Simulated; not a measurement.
All-electron atom: Ga+ in [Ar] 3d10 4s2. Method: scalar-relativistic Kohn-Sham, exchange-only r2SCAN, spin-polarised, spherical densities, finite nucleus; meta-GGA in the generalised Kohn-Sham scheme; Fermi nuclear charge, rms radius 3.9973 fm; computed with a radial shooting solver on a logarithmic mesh with Libxc functionals.

Normalised radial functions P(r) = r R(r), r in bohr:

```
   r/bohr * 3d, o 4s (the largest magnitude, 1.1, reaches the edge; | marks zero, & curves that meet)
 0.007073                             * o
 0.008103                             * o
  0.00921                             * o
  0.01055                             * o
  0.01209                             * o
  0.01385                             * o
  0.01574                             *  o
  0.01803                             *  o
  0.02066                             *  o
  0.02367                             *  o
   0.0269                             *  o
  0.03082                             *  o
  0.03531                             * o
  0.04046                             * o
  0.04598                             |*o
  0.05268                             |&
  0.06036                             o*
   0.0686                            o| *
  0.07859                           o | *
  0.09004                          o  |  *
   0.1032                         o   |   *
   0.1172                         o   |    *
   0.1343                        o    |     *
   0.1539                        o    |       *
   0.1763                         o   |         *
   0.2004                          o  |           *
   0.2296                           o |              *
    0.263                             o                 *
   0.2989                             | o                 *
   0.3425                             |    o                 *
   0.3924                             |      o                 *
   0.4496                             |       o                 *
   0.5109                             |       o                  *
   0.5854                             |      o                   *
   0.6707                             |    o                    *
   0.7684                             |o                      *
   0.8733                           o |                     *
        1                      o      |                  *
    1.146                  o          |               *
    1.313               o             |            *
    1.493             o               |          *
     1.71           o                 |       *
    1.959           o                 |     *
    2.227            o                |   *
    2.551              o              |  *
    2.923                o            | *
    3.348                   o         |*
    3.806                      o      |*
     4.36                        o    *
    4.995                          o  *
    5.723                            o*
    6.505                            o*
    7.452                             &
```

3d: eigenvalue -26.818 eV, 0 radial nodes, <r> = 0.806 bohr, 90 % of the charge inside 1.38 bohr. 4s: eigenvalue -15.723 eV, 3 radial nodes at r = 0.0626, 0.259, 0.803 bohr, <r> = 2.25 bohr, 90 % of the charge inside 3.38 bohr.

The calculation behind this needed 0.2 s on one thread (processor not recorded).
